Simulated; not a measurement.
Isolated molecules relaxed with PBE0-D4/def2-TZVP; ΔE leaves out vibrations. CBS: MP2 limit from def2 TZ/QZ plus the TZ coupled-cluster correction, frozen cores. DFT in def2-TZVPP. B3LYP here is the variant with VWN-RPA as its local correlation; programs differ in this. One conformer a species, not always the lowest.

Reaction (formal exchange of groups at a C–O bond): `CC(=O)OC(C)C` + `CB(Cl)Cl` → `CC(C)CB(Cl)Cl` + `CC(=O)O`

`CC(=O)OC(C)C`:

Cartesian coordinates in Å:
```
C 1.634 -2.045 0.926
C 0.480 -1.090 0.987
O -0.401 -1.122 1.805
O 0.558 -0.185 0.004
C -0.494 0.800 -0.068
C -1.678 0.222 -0.810
C 0.104 2.008 -0.748
H 2.574 -1.497 1.004
H 1.553 -2.767 1.735
H 1.637 -2.560 -0.036
H -0.787 1.041 0.957
H -1.389 -0.071 -1.822
H -2.075 -0.648 -0.286
H -2.474 0.968 -0.883
H 0.964 2.383 -0.191
H -0.639 2.805 -0.813
H 0.430 1.759 -1.761
```

`CB(Cl)Cl`:

Cartesian coordinates in Å:
```
C 0.737 0.070 0.159
B -0.767 -0.123 -0.167
Cl -1.962 -0.256 1.106
Cl -1.338 -0.164 -1.822
H 0.926 1.149 0.234
H 1.016 -0.367 1.119
H 1.388 -0.310 -0.629
```

`CC(C)CB(Cl)Cl`:

Cartesian coordinates in Å:
```
C 0.231 -1.829 -0.240
C -0.186 -0.446 0.238
C 0.729 0.040 1.353
C -0.202 0.549 -0.921
B -0.845 1.945 -0.676
Cl -0.353 3.334 -1.623
Cl -2.134 2.183 0.486
H -0.443 -2.204 -1.015
H 0.230 -2.548 0.583
H 1.242 -1.806 -0.660
H -1.204 -0.516 0.639
H 0.416 1.014 1.737
H 1.758 0.137 0.991
H 0.736 -0.660 2.191
H 0.808 0.679 -1.327
H -0.784 0.128 -1.758
```

`CC(=O)O`:

Cartesian coordinates in Å:
```
C 0.046 -0.091 0.955
C 0.061 0.323 -0.482
O 0.359 1.408 -0.899
O -0.308 -0.686 -1.293
H -0.956 -0.425 1.232
H 0.722 -0.936 1.103
H 0.349 0.745 1.579
H -0.273 -0.339 -2.195
```

Problem. Is it downhill or uphill in electronic energy at CCSD(T)/CBS, and by how much? (Best estimate.)

Solution. The program gave: Downhill: ΔE = -17.4 kJ/mol.

Problem. What do these levels give: LDA (SPW92), revPBE-D4, B3LYP-D4, r2SCAN0-D4, BHLYP-D4, CAM-B3LYP-D4, BLYP, MP2/def2-SVP, CCSD/def2-SVP, SCS-MP2/def2-TZVPP, HF/def2-QZVPP, CCSD/CBS(def2)? (Estimate.)

Solution. Computed: LDA (SPW92) -14.4, revPBE-D4 -16.4, B3LYP-D4 -10.0, r2SCAN0-D4 -13.7, BHLYP-D4 -10.5, CAM-B3LYP-D4 -8.5, BLYP -2.0, MP2/def2-SVP -21.6, CCSD/def2-SVP -15.3, SCS-MP2/def2-TZVPP -17.7, HF/def2-QZVPP -2.4, CCSD/CBS(def2) -17.0 kJ/mol.

Largest T1 diagnostic among the species: 0.015.

In def2-TZVPP, CCSD(T) changes the Hartree–Fock value by −13.5 kJ/mol (the triples alone add −0.4 kJ/mol) and MP2 changes it by −19.8 kJ/mol. From r2SCAN to r2SCAN0 (25 % exact exchange), in def2-TZVPP and without D4, ΔE moves by −3.1 kJ/mol.

Wall times of runs on species here (7 to 17 atoms): revPBE-D4/def2-TZVPP single point (4 runs), 0.85 to 3.9 s each on 2 to 4 threads, plus one NVIDIA H100 GPU for 2 of the runs; BHLYP-D4/def2-TZVPP single point (4 runs), 1.1 to 8 s each on 2 to 4 threads, plus one NVIDIA H100 GPU for 2 of the runs; B3LYP-D4/def2-TZVPP single point (4 runs), 1.5 to 7 s each on 2 to 4 threads, plus one NVIDIA H100 GPU for 2 of the runs; PBE0-D4/def2-TZVP vibrational analysis (3 runs), 43 s to 2.6 min each on 2 to 4 threads, plus one NVIDIA H100 GPU for one of the runs. They ran on AMD EPYC 7R13 or Arm Neoverse V1 (where recorded). Some hosts and some GPUs were shared, so the times are rough. The program was a development build.
